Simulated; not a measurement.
`C=C[SiH2][AsH2]` + CH₃OH → `CO[AsH2]` + `C=C[SiH3]`  (cleavage of the As–Si bond)

Program: an electronic-structure code. Geometries: PBE0-D4/def2-TZVP. ΔE: electronic, gas phase. CCSD(T)/CBS is the MP2 limit (def2-TZVPP, def2-QZVPP) plus CCSD(T) − MP2 in def2-TZVPP, frozen cores. This one scheme is used for every species. DFT in def2-TZVPP. For As outer-core shells are correlated without core-valence functions, which leaves a few kJ/mol of doubt a bond. Scalar relativity is left out up to krypton. Each species was taken in one conformer, which may not be the lowest.

```csv
level,ΔE (kJ/mol)
PBE,59.2
MP2/def2-TZVPP,56.2
SCS-MP2/def2-TZVPP,47.3
HF/def2-QZVPP,40.3
```

(1) What does CCSD(T)/CBS give? (Best estimate.)

Largest T1 diagnostic among the species: 0.012.

Results:

(1) The calculation gave: +58.5 kJ/mol. The listed levels differ from it by 0.7, -2.3, -11.2, -18.2 kJ/mol.

In def2-TZVPP, CCSD(T) changes the Hartree–Fock value by +10.9 kJ/mol (the triples alone add +0.3 kJ/mol) and MP2 changes it by +14.3 kJ/mol. From PBE to PBE0 (25 % exact exchange), in def2-TZVPP and without D4, ΔE moves by +4.3 kJ/mol.

CCSD(T)/CBS has its own doubt, a few kJ/mol and more with outer-core shells, so smaller differences from it don't rank the levels.

Wall times of runs on species here (6 to 11 atoms): PBE0-D4/def2-TZVPP single point (4 runs), 1.2 to 3.6 s each on 2 to 4 threads; CCSD(T)/def2-QZVPP single point, 87 s on 2 threads. The processor was Arm Neoverse V1 (where recorded). Some hosts were shared with other jobs. The program was a development build.
